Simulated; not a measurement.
Nudged elastic band run: B9CN9O

Input file:

```yaml
crystal:
  lattice:
    - [7.53, 0.0, 0.0]
    - [-3.765, 6.521171, 0.0]
    - [0.0, 0.0, 12.0]
  atoms:
    - { symbol: B, position: [-0.00150002, -0.00762167, 0.06915858] }
    - { symbol: "N", position: [0.22066849, 0.10345647, 0.0690221] }
    - { symbol: B, position: [-0.00150628, 0.32566589, 0.0690256] }
    - { symbol: "N", position: [0.22068019, 0.43678716, 0.06908455] }
    - { symbol: B, position: [-0.00148948, 0.65908126, 0.06900147] }
    - { symbol: "N", position: [0.22067645, 0.77012888, 0.0689555] }
    - { symbol: B, position: [0.33185834, -0.00759188, 0.06888479] }
    - { symbol: "N", position: [0.55398453, 0.10342859, 0.06847912] }
    - { symbol: B, position: [0.33182986, 0.32566498, 0.06908251] }
    - { symbol: "N", position: [0.55401253, 0.43678906, 0.06897169] }
    - { symbol: B, position: [0.33180741, 0.65903217, 0.06901067] }
    - { symbol: "N", position: [0.55401012, 0.77012427, 0.06901864] }
    - { symbol: B, position: [0.66504417, -0.00762472, 0.06893941] }
    - { symbol: "N", position: [0.88733996, 0.1034718, 0.06919666] }
    - { symbol: B, position: [0.66497201, 0.32555112, 0.06915484] }
    - { symbol: "N", position: [0.88736476, 0.43680804, 0.06910792] }
    - { symbol: B, position: [0.66506884, 0.65896059, 0.06908014] }
    - { symbol: "N", position: [0.8873455, 0.77012447, 0.06918729] }
    - { symbol: C, position: [0.76617498, 0.35476514, 0.34403505] }
    - { symbol: O, position: [0.91004853, 0.44801669, 0.39526957] }
basis:
  ecutwfc: 420.0
kpoints:
  mp_grid: { grid: [2, 2, 1] }
hamiltonian:
  xc: pbesol
scf:
  occupations: { method: gaussian, width: 0.02 }
  lower_state_search: "off"
neb:
  images: 5
  f_tol: 0.05
  initial_path: linear
  max_iterations: 35
  optimiser: lbfgs
  final_atoms:
    - { symbol: B, position: [-0.0016225, -0.00762472, 0.06893941] }
    - { symbol: "N", position: [0.22067329, 0.1034718, 0.06919666] }
    - { symbol: B, position: [-0.00169466, 0.32555112, 0.06915484] }
    - { symbol: "N", position: [0.22069809, 0.43680804, 0.06910792] }
    - { symbol: B, position: [-0.00159783, 0.65896059, 0.06908014] }
    - { symbol: "N", position: [0.22067883, 0.77012447, 0.06918729] }
    - { symbol: B, position: [0.33183331, -0.00762167, 0.06915858] }
    - { symbol: "N", position: [0.55400182, 0.10345647, 0.0690221] }
    - { symbol: B, position: [0.33182705, 0.32566589, 0.0690256] }
    - { symbol: "N", position: [0.55401352, 0.43678716, 0.06908455] }
    - { symbol: B, position: [0.33184385, 0.65908126, 0.06900147] }
    - { symbol: "N", position: [0.55400978, 0.77012888, 0.0689555] }
    - { symbol: B, position: [0.66519167, -0.00759188, 0.06888479] }
    - { symbol: "N", position: [0.88731786, 0.10342859, 0.06847912] }
    - { symbol: B, position: [0.66516319, 0.32566498, 0.06908251] }
    - { symbol: "N", position: [0.88734586, 0.43678906, 0.06897169] }
    - { symbol: B, position: [0.66514074, 0.65903217, 0.06901067] }
    - { symbol: "N", position: [0.88734345, 0.77012427, 0.06901864] }
    - { symbol: C, position: [1.09950831, 0.35476514, 0.34403505] }
    - { symbol: O, position: [1.24338186, 0.44801669, 0.39526957] }
  order_check: true
```

Launched with:

```bash
$ dft run input.yaml --threads 1 --pin off --max-ram 3072MiB --backend cpu --events-out ev --progress --plain --runs-dir out
```

Output, in part (warnings, iteration lines):

```
NEB end point (image 0): max|allowed force component| = 3.099e-3 eV/Å (the criterion of neb.relax_end_points is 1.000e-2)
NEB end point (image 6): max|allowed force component| = 3.102e-3 eV/Å (the criterion of neb.relax_end_points is 1.000e-2)
NEB iter   1: max|band force component| = 2.862e-2 eV/Å  barrier→ = 0.0037 eV  barrier← = 0.0037 eV  CI = image 3  CI's point: of a kind that is not told: the force calls were inconclusive, a negative curvature could not be distinguished from the path's own, the only one lies far off the path, or fixed occupations may fill a level only in part  Δτ_max = 0.0000 Å  (375 SCF iters)
```

The forces met the threshold. The top lies less than 8 meV above the higher end, about what the thresholds resolve: that end is a shoulder or a very shallow well. By the program's own check the climbing image is of a kind that is not told: the force calls were inconclusive, a negative curvature could not be distinguished from the path's own, the only one lies far off the path, or fixed occupations may fill a level only in part (lowest curvatures found: -0.02 and 0.01 eV/Å²). Limits of this set-up: slab without dipole correction, no dispersion correction for a molecule that may bind weakly.

Final band:

```csv
image,path coordinate (Å),energy (eV)
0,0.00,0.000
1,0.56,0.001
2,1.12,0.003
3,1.68,0.004
4,2.25,0.003
5,2.81,0.001
6,3.37,0.000
```

Run time: 5.8 min on 1 thread of Arm Neoverse V2 (shared host), peak memory 1.1 GiB.
